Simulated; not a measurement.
Geometry (Å), basis def2-TZVPPD:
```xyz
2

Be     0.00000     0.00000    -1.39842
Cl     0.00000     0.00000     0.32904
```

Output of a run of the program:

```
WARN dft: RAYON_NUM_THREADS=1 ignored (pool sized by the plan → 1); use --threads N
Functional definition: HF
integrals: 0.01 GiB planned
179 factors; integrals over basis functions are off by at most 3.3e0 eV
197 factors; integrals over basis functions are off by at most 1.5e0 eV
mean field: 0.09 GiB planned
mean field evaluation 1: about -12901.8311 eV, gradient 9.2e0 eV
mean field evaluation 2: about -12902.7888 eV, gradient 4.4e0 eV
mean field evaluation 4: about -12903.0169 eV, gradient 6.0e-1 eV
mean field evaluation 8: about -12903.0249 eV, gradient 2.0e-6 eV
mean field -12903.02493597 eV, -474.1774204124 hartree, gradient 2.0e-6 eV, S^2 0.751799; 0 other end points of the search recorded, 0 dependent functions left out
6 core orbitals not correlated
reference -12903.02493597 eV, -474.1774204124 hartree; 5, 4 occupied and 62, 63 virtual orbitals, 197 factors
second order -5.68137099 eV of doubles, -0.00000000 eV of singles
Total energy: -12908.70630695 eV, -474.3862069452 hartree
```

Write an input that produces this run.

Several could match; the one computed here: 
```yaml
crystal:
  periodic: [false, false, false]
  atoms:
    - {symbol: Be, position_ang: [-0.00000000, -0.00000000, -1.39842396]}
    - {symbol: Cl, position_ang: [0.00000000, 0.00000000, 0.32904093]}
basis:
  gaussian:
    orbitals: def2-TZVPPD.json
    fitting: {mean_field: def2-universal-jkfit, correlation: def2-TZVPPD-RIFIT.json}
magnetization: {spin_polarized: true, initial_magnetization: 1}
correlation: {method: mp2, electrons: outside_noble_gas}
``` A basis named .json is the Basis Set Exchange file of that set.

Keys are those of the program.
